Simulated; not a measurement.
The actinium ion Ac+, configuration [Rn] 6d2 (not the ground configuration).

Method: non-relativistic Kohn-Sham, r2SCAN, spin-unpolarised, spherical densities, point nucleus; meta-GGA in the generalised Kohn-Sham scheme; relativity is left out, which matters for an element this heavy; computed with a radial shooting solver on a logarithmic mesh with Libxc functionals.

Energy parts (hartree):
part                       energy
total                 -23726.5608
kinetic                23721.6141
electron-nucleus      -56285.8223
Hartree                 9250.6335
exchange-correlation    -412.9862

Orbitals (lengths in bohr, moments of r in powers of bohr):
| orbital | occ. | eigenvalue (hartree) | <r^4> | <1/r> |
|---|---|---|---|---|
| 1s | 2 | -3448.909 | 3.753e-07 | 88.43 |
| 2s | 2 | -594.7839 | 0.00005908 | 20.95 |
| 2p | 6 | -574.4669 | 0.00003673 | 20.98 |
| 3s | 2 | -148.3381 | 0.001921 | 8.230 |
| 3p | 6 | -138.5073 | 0.001675 | 8.183 |
| 3d | 10 | -120.1746 | 0.001081 | 8.121 |
| 4s | 2 | -36.81934 | 0.03811 | 3.700 |
| 4p | 6 | -32.31580 | 0.03967 | 3.616 |
| 4d | 10 | -23.96058 | 0.04252 | 3.454 |
| 4f | 14 | -12.49737 | 0.04739 | 3.197 |
| 5s | 2 | -8.00473 | 0.7251 | 1.675 |
| 5p | 6 | -6.31340 | 0.9005 | 1.584 |
| 5d | 10 | -3.39719 | 1.604 | 1.379 |
| 6s | 2 | -1.34441 | 19.65 | 0.7056 |
| 6p | 6 | -0.88692 | 33.11 | 0.6219 |
| 6d | 2 | -0.25956 | 207.3 | 0.4171 |

The highest occupied level is 6d at -7.063 eV. The density falls to 0.001 e/bohr^3 at r = 4.58 bohr. The electron density at the nucleus is 5.082e+05 e/bohr^3.

Run on one thread of a shared host, so times are rough (Arm Neoverse N1): 0.16 s of CPU time, 0.16 s wall, 11 iterations on 2648 mesh points.
